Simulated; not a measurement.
Worked example: the step energy

An elementary step of CH₁₀OSi₂, singlet (CH₆Si ([CH3][SiH3]) + SiH₄O ([OH][SiH3]) → CH₈OSi₂ ([CH3][SiH2][O][SiH3]) + H₂; Si–H, H–O broken or loosened, Si–O, H–H formed or tightened). “Start” and “end” are the PBE0-D4/def2-TZVP structures reached by relaxing down either side of its saddle point, with the molecules still in contact.

Program: an electronic-structure code. Basis: def2-TZVPP and def2-QZVPP. Cores are frozen in the correlated methods.

Energies in eV:

| quantity | end | start |
| --- | --- | --- |
| Hartree–Fock, triple zeta (X = 3) | -18954.50397 | -18953.57838 |
| Hartree–Fock, quadruple zeta (X = 4) | -18955.19594 | -18954.24457 |
| MP2 correlation, X = 3 | -19.02536 | -19.01483 |
| MP2 correlation, X = 4 | -20.40682 | -20.39275 |
| CCSD(T) correlation, X = 3 | -21.33296 | -21.39170 |

Problem. Work out the step energy at the basis limit: extrapolate Hartree–Fock as E(X) = E∞ + A exp(−7.88 √X) and the MP2 correlation as E(X) = E∞ + B X^−2.97 (the exponents that Neese and Valeev fitted for def2-TZVPP and QZVPP), then add CCSD(T) − MP2 in triple zeta.

Solution. Each step is linear, so take the differences first (end − start): Hartree–Fock -0.92559 (X = 3) and -0.95137 (X = 4); MP2 correlation -0.01053 and -0.01407; CCSD(T) correlation 0.05874.
Two points give E∞ = E(4) + w [E(4) − E(3)], with w = 1/(exp(7.88 (2 − √3)) − 1) = 0.1377 for Hartree–Fock and w = 1/((4/3)^2.97 − 1) = 0.7407 for the correlation.
Hartree–Fock: -0.95137 + 0.1377 × (-0.02578) = -0.9549 eV.
MP2 correlation: -0.01407 + 0.7407 × (-0.00354) = -0.0167 eV.
CCSD(T) − MP2: 0.05874 − (-0.01053) = 0.0693 eV.
Sum: -0.9549 + (-0.0167) + 0.0693 = -0.9023 eV, or -20.81 kcal/mol. Plain CCSD(T) in triple zeta gives -0.8669 eV, so the larger basis shifts the result by -0.0354 eV.

The T1 diagnostic stays at or below 0.012.

Labels in which every atom is bracketed show which atoms are joined, not bond orders.

For scale, one of the runs: CCSD(T)/def2-TZVPP, 286 basis functions, launched by `dft run in.yaml --threads 8 --pin off --events-out ev --progress --plain --max-ram 19148MiB`. Hardware: 8 CPU threads of an Arm Neoverse V1, shared host. Wall time 2 min; peak host memory 8.3 GiB.
